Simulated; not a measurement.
Results of a calculation; reference values are marked as such.
Species: the molybdenum ion Mo2+. Configuration: [Kr] 4d3 5d1 (not the ground configuration).

Level of theory: Dirac Kohn-Sham, PBE, spin-unpolarised, spherical densities, finite nucleus; open shells are shared between the two j in proportion to 2j + 1; Fermi nuclear charge, rms radius 4.4091 fm (a radial shooting solver on a logarithmic mesh with Libxc functionals).

Energy parts (eV):
total: -110144.641
kinetic: 114211.274
electron-nucleus: -265107.198
Hartree: 44094.872
exchange-correlation: -3343.588

Orbitals (lengths in bohr, moments of r in powers of bohr; r(max) is where P^2 peaks):
1s1/2: occ. 2; eigenvalue (eV) -19838.83; r(max) 0.02287; <r^4> 7.208e-06
2s1/2: occ. 2; eigenvalue (eV) -2824.168; r(max) 0.1297; <r^4> 0.001334
2p1/2: occ. 2; eigenvalue (eV) -2600.184; r(max) 0.1009; <r^4> 0.0008860
2p3/2: occ. 4; eigenvalue (eV) -2493.627; r(max) 0.1048; <r^4> 0.0009920
3s1/2: occ. 2; eigenvalue (eV) -502.5943; r(max) 0.3838; <r^4> 0.06876
3p1/2: occ. 2; eigenvalue (eV) -417.3670; r(max) 0.3710; <r^4> 0.07126
3p3/2: occ. 4; eigenvalue (eV) -399.8177; r(max) 0.3803; <r^4> 0.07829
3d3/2: occ. 4; eigenvalue (eV) -249.2005; r(max) 0.3210; <r^4> 0.08186
3d5/2: occ. 6; eigenvalue (eV) -245.8771; r(max) 0.3237; <r^4> 0.08440
4s1/2: occ. 2; eigenvalue (eV) -89.9487; r(max) 0.9870; <r^4> 2.789
4p1/2: occ. 2; eigenvalue (eV) -65.4741; r(max) 1.050; <r^4> 4.139
4p3/2: occ. 4; eigenvalue (eV) -62.8977; r(max) 1.074; <r^4> 4.540
4d3/2: occ. 1.2; eigenvalue (eV) -26.9125; r(max) 1.307; <r^4> 16.98
4d5/2: occ. 1.8; eigenvalue (eV) -26.6298; r(max) 1.317; <r^4> 17.52
4f5/2: occ. 0; eigenvalue (eV) -6.2327; r(max) 4.715; <r^4> 1509
4f7/2: occ. 0; eigenvalue (eV) -6.2322; r(max) 4.716; <r^4> 1509
5s1/2: occ. 0; eigenvalue (eV) -21.1370; r(max) 2.508; <r^4> 114.7
5p1/2: occ. 0; eigenvalue (eV) -15.8156; r(max) 2.915; <r^4> 224.0
5p3/2: occ. 0; eigenvalue (eV) -15.4802; r(max) 2.979; <r^4> 241.4
5d3/2: occ. 0.4; eigenvalue (eV) -8.9356; r(max) 4.469; <r^4> 983.1
5d5/2: occ. 0.6; eigenvalue (eV) -8.9007; r(max) 4.488; <r^4> 997.3

The highest occupied level is 5d5/2 at -8.901 eV. The configuration is held as typed, so some empty levels lie below it. The density falls to 0.001 e/bohr^3 at r = 4.73 bohr. The electron density at the nucleus is 9.086e+04 e/bohr^3. Summed over all electrons, <r^2> = 52.36 bohr^2, which gives a Langevin (diamagnetic) susceptibility term of -41.5 x 10^-6 cm^3/mol.

Cost: the calculation behind this took 0.15 s (wall time) on one thread (processor not recorded).
